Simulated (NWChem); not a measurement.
Molecule: C$_{5}$H$_{5}$Tl; SMILES of its parts [Tl+].c1cc[cH-]c1

```xyz
11

Tl     0.0000     0.0000    -0.7437
C     -1.2071     0.0000     1.7152
C     -0.3730     1.1480     1.7152
C      0.9765     0.7095     1.7152
C      0.9765    -0.7095     1.7152
C     -0.3730    -1.1480     1.7152
H     -2.2969     0.0000     1.7562
H     -0.7098     2.1844     1.7562
H      1.8582     1.3501     1.7562
H      1.8582    -1.3501     1.7562
H     -0.7098    -2.1844     1.7562
```
Atoms are numbered in this order, from 1.

Results from NWChem. Medium grid unless said otherwise, to which SCAN and Minnesota functionals are sensitive. Structure relaxed at the PBE0/def2-SVP level. No frequency run checked for a minimum. def2 effective core potentials on Tl; no spin-orbit coupling. Hybrids' shares of exact exchange are those that their runs print; pure functionals count as 0. The functionals differ in more than this share.

```csv
row,share of exact exchange,orbital gap (eV)
PBE/def2-SVP,0.00,4.01
OLYP/def2-SVP,0.00,3.97
B3LYP/def2-SVP,0.20,5.10
M06/def2-SVP,0.27,5.41
M06-2X/def2-SVP,0.54,withheld
```

Task: Fit a straight line of the last column on the one before it, predict the withheld value, and compare with the run.

Result: 
1. Means of the 4 shown rows: x = 0.118, y = 4.623. Slope Σ(x − x̄)(y − ȳ)/Σ(x − x̄)² = 0.3081/0.05768 = 5.342; intercept 3.995.
2. The shown rows scatter about the line by 0.027 (root mean square); the largest residual is +0.04, at B3LYP/def2-SVP.
3. At x = 0.54 (M06-2X/def2-SVP; beyond the shown range) the line gives 6.88.
4. The run gives 7.13, +0.25 from the line, 9.2 times the scatter.
